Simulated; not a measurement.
Results of a calculation; reference values are marked as such.
Er+, configuration [Kr] 4d10 4f12 5p6 6s1 5f2 (not the ground configuration). Level of theory: Dirac Kohn-Sham, PBE, spin-unpolarised, spherical densities, finite nucleus; open shells are shared between the two j in proportion to 2j + 1; Fermi nuclear charge, rms radius 5.2516 fm (a radial shooting solver on a logarithmic mesh with Libxc functionals).

Normalised radial functions P(r) = r R(r) (large component), r in bohr:

r           6s1/2    5f5/2    5f7/2
0.00374    0.0517   0.0000   0.0000
0.004389   0.0562   0.0000   0.0000
0.005151   0.0606   0.0000   0.0000
0.006093   0.0645   0.0000   0.0000
0.00715    0.0674   0.0000   0.0000
0.008391   0.0689   0.0000   0.0000
0.009926   0.0684   0.0000   0.0000
0.01165    0.0653   0.0000   0.0000
0.01367    0.0589   0.0000   0.0000
0.01604    0.0487   0.0000   0.0000
0.01898    0.0333   0.0000   0.0000
0.02227    0.0140   0.0001   0.0001
0.02613   -0.0095   0.0001   0.0001
0.03091   -0.0372   0.0003   0.0002
0.03628   -0.0641   0.0004   0.0004
0.04257   -0.0881   0.0008   0.0007
0.04996   -0.1046   0.0013   0.0012
0.0591    -0.1083   0.0022   0.0021
0.06935   -0.0940   0.0035   0.0034
0.08138   -0.0598   0.0056   0.0054
0.09627   -0.0048   0.0088   0.0087
0.113      0.0580   0.0134   0.0132
0.1326     0.1166   0.0196   0.0194
0.1556     0.1529   0.0279   0.0278
0.184      0.1483   0.0388   0.0388
0.216      0.0943   0.0511   0.0513
0.2535    -0.0010   0.0645   0.0648
0.2998    -0.1174   0.0782   0.0789
0.3518    -0.2035   0.0892   0.0903
0.4129    -0.2265   0.0963   0.0979
0.4845    -0.1657   0.0978   0.0998
0.5732    -0.0225   0.0923   0.0948
0.6726     0.1482   0.0803   0.0831
0.7893     0.2952   0.0620   0.0651
0.9337     0.3663   0.0366   0.0400
1.096      0.3214   0.0069   0.0105
1.286      0.1661  -0.0282  -0.0245
1.509     -0.0673  -0.0686  -0.0649
1.785     -0.3348  -0.1168  -0.1131
2.095     -0.5460  -0.1678  -0.1643
2.458     -0.6662  -0.2230  -0.2198
2.908     -0.6747  -0.2835  -0.2807
3.412     -0.5855  -0.3392  -0.3369
4.005     -0.4398  -0.3862  -0.3846
4.699     -0.2852  -0.4172  -0.4164
5.559     -0.1528  -0.4236  -0.4237
6.524     -0.0704  -0.3972  -0.3980
7.656     -0.0264  -0.3367  -0.3380
9.056     -0.0072  -0.2481  -0.2495
10.63     -0.0016  -0.1626  -0.1638
12.47     -0.0003  -0.0924  -0.0933
14.64     0.0000  -0.0441  -0.0446
17.31     0.0000  -0.0163  -0.0165
20.32     0.0000  -0.0050  -0.0051

6s1/2: eigenvalue -16.597 eV, 5 radial nodes at r = 0.0246, 0.0975, 0.253, 0.586, 1.45 bohr, <r> = 2.99 bohr, 90 % of the charge inside 4.28 bohr. 5f5/2: eigenvalue -3.185 eV, 1 radial node at r = 1.13 bohr, <r> = 6.10 bohr, 90 % of the charge inside 9.19 bohr. 5f7/2: eigenvalue -3.176 eV, 1 radial node at r = 1.15 bohr, <r> = 6.12 bohr, 90 % of the charge inside 9.21 bohr.

Cost: the calculation behind this took 0.25 s on one thread of Arm Neoverse N1. The host was shared, so the time is rough.
